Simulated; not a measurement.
Reaction (formal loss of a carbene): `CO[SiH](F)[Se]C` → `[CH2]` (triplet) + `C[Se][SiH](O)F`

Isolated molecules relaxed with PBE0-D4/def2-TZVP; ΔE leaves out vibrations. CCSD(T)/CBS adds triple-zeta CCSD(T) − MP2 to the extrapolated MP2 energy (def2 sets, frozen cores). This one scheme is used for every species. DFT in def2-TZVPP. Triplets are unrestricted, without spin–orbit coupling. For Se outer-core shells are correlated without core-valence functions, which leaves a few kJ/mol of doubt a bond. Scalar relativity is left out up to krypton. One conformer a species, not always the lowest.

```csv
level,ΔE (eV)
PBE-D4,3.97
r2SCAN-D4,3.67
PBE0-D4,3.88
HF/def2-TZVPP,2.48
HF/def2-QZVPP,2.49
SCS-MP2/def2-QZVPP,4.00
MP2/CBS(def2),3.97
CCSD/CBS(def2),3.78
```

(1) What does CCSD(T)/CBS give? (Estimate.)

Largest T1 diagnostic among the species: 0.011.

Results:

(1) Computed: +3.89 eV. The listed levels differ from it by 0.08, -0.22, -0.01, -1.41, -1.40, 0.11, 0.08, -0.11 eV.

From PBE to PBE0 (25 % exact exchange), in def2-TZVPP and without D4, ΔE moves by −0.09 eV. The D4 term adds +0.11 eV with B3LYP and +0.06 eV with PBE0; it sums over pairs of atoms, weighted by their polarisabilities, and B3LYP, whose exchange is more repulsive, gets the larger term.

B3LYP here is the variant with VWN-RPA as its local correlation; programs differ in this.

CCSD(T)/CBS has its own doubt, a few kJ/mol and more with outer-core shells, so smaller differences from it don't rank the levels.

Wall times of runs on species here (3 to 13 atoms): PBE0-D4/def2-TZVP vibrational analysis, 1.9 s on 2 threads; PBE0-D4/def2-TZVP relaxation (3 runs), 2.4 s to 1.7 min each on 2 to 4 threads, plus one NVIDIA H100 GPU for one of the runs. They ran on AMD EPYC 7R13 or Arm Neoverse V2. The hosts and some GPUs were shared, so the times are rough. The program was a development build.
